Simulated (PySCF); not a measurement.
## Correlation energy of Cu⁻ (copper, charge -1)

[Ar] 3d10 4s2, closed-shell 1S. All numbers are calculated (PySCF 2.14, scalar relativity by spin-free X2C-1e, in aug-cc-pVTZ-DK). Frozen: [Ar]; 12 electrons correlated.

| level | correlation energy (mhartree) |
| --- | --- |
| CCSD | -493.98 |
| (T) | -29.33 |
| CCSD(T) | -523.31 |

Diagnostics: T1 = 0.053, D1 = 0.1601, largest double amplitude 0.085.

T1 exceeds 0.03, a sign that the reference determinant is poor.

Cost of the coupled-cluster step: roughly 8 core-seconds, for 12 correlated electrons.
